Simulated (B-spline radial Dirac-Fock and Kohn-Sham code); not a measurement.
# Conversion-electron coefficients: Np, 816 keV

Z = 93 (neptunium), transition energy 816 keV. Method: a Dirac-Hartree-Slater potential of the neutral atom with a Latter tail (no hole, which puts coefficients of high multipoles low close above an edge), finite nucleus with surface currents. Computed with a radial B-spline solver. Subshells that would emit electrons below 1 keV are left out.

```
subshell  electron energy (keV)        E1        E3        M2        M4        M5
       K                 697.33   0.00455    0.0287     0.132     0.412     0.713
      L1                 793.57  0.000657   0.00626    0.0260     0.114     0.236
      L2                 794.40  9.30e-05   0.00711   0.00424    0.0317    0.0800
      L3                 798.39  4.38e-05  0.000895  0.000482    0.0200    0.0780
      M1                 810.26  0.000153   0.00157   0.00637    0.0295    0.0629
      M2                 810.63  2.45e-05   0.00196   0.00116   0.00894    0.0230
      M3                 811.57  1.22e-05  0.000259  0.000141   0.00613    0.0245
      M4                 812.15  1.41e-07  3.81e-06  2.19e-06  0.000133  0.000644
      M5                 812.34  1.96e-07  2.00e-06  3.64e-07  2.95e-05  0.000250
   total                          0.00560    0.0482     0.174     0.638      1.26
```

Q: For a pure M5 transition, what fraction of decays emits a photon?

A: 1/(1 + α) = 0.443 with the total α = 1.26; the total includes the outer subshells that are not listed.
